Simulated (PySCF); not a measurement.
The aim was a calculation of CH2BNO3 (SMILES O=C=NB(O)O), singlet, at a GFN2-xTB geometry with M062X/6-31G, TDA run with PySCF.

The PySCF input:
```python
from pyscf import gto, scf, dft, tdscf

mol = gto.Mole()
mol.atom = '''
    B     0.882202    0.460707    0.145850
    N    -0.263673   -0.423722    0.100893
    C    -1.358312   -0.781558   -0.188083
    O    -2.406267   -1.208975   -0.421877
    O     0.870916    1.657422   -0.463509
    H     0.075431    1.905672   -0.930273
    O     1.981084    0.079710    0.809865
    H     1.943276   -0.779061    1.227445
'''
mol.basis = '6-31g'
mol.charge = 0
mol.spin = 0
mol.verbose = 4
mol.build()

mf = dft.RKS(mol)
mf.xc = 'm062x'
mf.kernel()
td = mf.TDA()
td.nstates = 5
td.max_cycle = 1
td.kernel()
td.analyze()
```

What the program printed (banner, timings and long lists left out):

```
eigh max_cycle = 1

TD-SCF states [0, 1, 2, 3, 4] not converged.
Excitation energies (eV)
[ 7.11279919  7.85280528  8.00502942 10.34772434 13.24168313]

** Singlet excitation energies and oscillator strengths **
Excited State   1:      7.11280 eV    174.31 nm  f=0.0001
      21 -> 24        0.11077
      22 -> 23       -0.69838
Excited State   2:      7.85281 eV    157.89 nm  f=0.0832
      21 -> 23       -0.54131
      22 -> 24        0.45453
Excited State   3:      8.00503 eV    154.88 nm  f=0.0024
      21 -> 24        0.69838
      22 -> 23        0.11077
Excited State   4:     10.34772 eV    119.82 nm  f=0.2446
      20 -> 23        0.70682
Excited State   5:     13.24168 eV     93.63 nm  f=2.9446
      21 -> 23        0.45457
      22 -> 24        0.54160

** Transition electric dipole moments (AU) **
state          X           Y           Z        Dip. S.      Osc.
  1         0.0103     -0.0121     -0.0238      0.0008      0.0001
  2         0.4823      0.4468     -0.0186      0.4325      0.0832
  3        -0.0408      0.0465      0.0931      0.0125      0.0024
  4        -0.4375      0.6951     -0.5389      0.9650      0.2446
  5        -2.7599     -0.9984     -0.6800      9.0765      2.9446

** Transition velocity dipole moments (imaginary part, AU) **
state          X           Y           Z        Dip. S.      Osc.
  1         0.0044     -0.0052     -0.0103      0.0002      0.0004
  2         0.0867      0.0974     -0.0120      0.0172      0.0396
  3        -0.0061      0.0068      0.0138      0.0003      0.0006
  4        -0.0990      0.1642     -0.1255      0.0525      0.0921
  5        -0.6281     -0.2291     -0.1538      0.4706      0.6448

** Transition magnetic dipole moments (imaginary part, AU) **
state          X           Y           Z
  1         0.3294      0.0745      0.1037
  2        -0.0484      0.0571      0.1133
  3         0.0223     -0.0808      0.0503
  4         0.1418     -0.1670     -0.3306
  5        -0.2097      0.2470      0.4889
```

**Question.** Find the mistake and give the fix.

**Answer.** td.max_cycle is too small. The run doesn't converge: `TD-SCF states [0, 1, 2, 3, 4] not converged.`. Mend: leave the default.
```diff
 td.nstates = 5
-td.max_cycle = 1
 td.kernel()
```
The mended run converges to excitation energies of 6.79, 7.41, 7.49, 9.33 and 9.35 eV. The ground-state SCF energy, -344.46534 Eh, is the same in both runs.
